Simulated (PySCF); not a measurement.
# Quadrupole couplings in Pt(CS)2(CO)2, C₄O₂PtS₂

Geometry:
```json
{"atom": "Pt1", "x (Å)": "-0.006", "y (Å)": "-0.015", "z (Å)": "0.000"}
{"atom": "C2", "x (Å)": "-0.109", "y (Å)": "0.013", "z (Å)": "1.929"}
{"atom": "S3", "x (Å)": "-0.111", "y (Å)": "0.032", "z (Å)": "3.473"}
{"atom": "C4", "x (Å)": "1.816", "y (Å)": "-0.037", "z (Å)": "-0.638"}
{"atom": "S5", "x (Å)": "3.295", "y (Å)": "-0.035", "z (Å)": "-1.085"}
{"atom": "C6", "x (Å)": "-0.916", "y (Å)": "1.591", "z (Å)": "-0.757"}
{"atom": "O7", "x (Å)": "-1.379", "y (Å)": "2.548", "z (Å)": "-1.164"}
{"atom": "C8", "x (Å)": "-0.979", "y (Å)": "-1.608", "z (Å)": "-0.701"}
{"atom": "O9", "x (Å)": "-1.478", "y (Å)": "-2.557", "z (Å)": "-1.083"}
```

[PySCF 2.14 with density-fitted X2C routines: field gradients with picture change; PBE0/pcSseg-1 (x2c-TZVPall-2c with s functions decontracted on Pt, pcSseg-1 with s functions decontracted on S), 2c X2C, spin–orbit coupling included (SNSO), isolated molecule, Gaussian nuclear model, PBE0-D3(BJ)/def2-SVP geometry]

Quadrupole moments (barn): 33S -0.0678, 17O -0.02558.

Q: Give Vzz, the asymmetry η and eQq/h.

A: 
```json
{"nucleus": "33S", "atoms": "S3/S5", "Vzz (au)": "0.203", "η": "0.64", "eQq/h (MHz)": "-3.24"}
{"nucleus": "17O", "atoms": "O7/O9", "Vzz (au)": "-0.314", "η": "0.15", "eQq/h (MHz)": "1.89"}
```

Q: What do the heavy atoms' gradients become without picture change?

A: 
```csv
atoms,with picture change,without
Pt1,-1.909,-2.345
```

Vzz in au. Without picture change the untransformed operator acts on decoupled orbitals, whose amplitude near the nucleus is too large.

Cost: the PySCF run behind this (9 atoms in its input) took 7.8 min on one thread of Intel Xeon 6975P-C, with a peak memory of 2.1 GiB. The host was shared with other jobs.
